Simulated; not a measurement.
Results of a calculation; reference values are marked as such.
The dysprosium ion Dy4+, 62 electrons, occupied as [Xe] 4f8. Level of theory: Dirac Kohn-Sham, PBE, spin-unpolarised, spherical densities, finite nucleus; open shells fill j = l - 1/2 first; Fermi nuclear charge, rms radius 5.2218 fm (a radial shooting solver on a logarithmic mesh with Libxc functionals).

Normalised radial functions P(r) = r R(r) (large component), r in bohr:

```
   r/bohr * 4d3/2, o 5p1/2, + 4f7/2 (the largest magnitude, 1.43, reaches the edge; | marks zero, & curves that meet)
 0.001999                             &
  0.00229                             &
 0.002645                             &
  0.00303                             &
 0.003472                             &
 0.004009                             &
 0.004593                             &
 0.005263                             &o
 0.006078                             &o
 0.006963                             &o
 0.007978                             &o
  0.00914                             &o
  0.01056                             &o
  0.01209                             & o
  0.01385                             & o
    0.016                             & o
  0.01833                             +* o
    0.021                             +* o
  0.02426                             +*  o
  0.02779                             +*  o
  0.03184                             + * o
  0.03648                             +  * o
  0.04212                             +   *o
  0.04826                             +   o*
  0.05529                             +   o *
  0.06386                             +  o    *
  0.07316                             |+o       *
  0.08382                             o+         *
   0.0968                           o | +          *
   0.1109                          o  | +            *
   0.1271                        o    |  +            *
   0.1456                       o     |   +          *
   0.1681                      o      |     +       *
   0.1926                       o     |       +  *
   0.2207                         o   |     *   +
   0.2548                             &            +
    0.292                      *      |   o          +
   0.3345               *             |      o         +
   0.3863        *                    |        o          +
   0.4426    *                        |         o          +
   0.5071  *                          |       o             +
   0.5809  *                          |   o                +
   0.6709     *                     o |                    +
   0.7686         *           o       |                  +
   0.8806              * o            |                +
    1.017            o      *         |             +
    1.165          o           *      |           +
    1.335           o             *   |        +
    1.542             o             * |      +
    1.766                o           *|    +
    2.024                   o         *  +
    2.318                       o     * +
    2.677                         o   *+
    3.068                           o *+
    3.514                            o&
    4.059                             &
     4.65                             &
```

4d3/2: eigenvalue -210.67 eV, 1 radial node at r = 0.253 bohr, <r> = 0.599 bohr, 90 % of the charge inside 0.899 bohr. 5p1/2: eigenvalue -73.270 eV, 3 radial nodes at r = 0.0863, 0.257, 0.644 bohr, <r> = 1.37 bohr, 90 % of the charge inside 1.98 bohr. 4f7/2: eigenvalue -54.340 eV, 0 radial nodes, <r> = 0.767 bohr, 90 % of the charge inside 1.29 bohr.

Cost: the run behind this took 0.15 s (wall time) on one thread of Intel Xeon Platinum 8375C. The host was shared with other jobs.
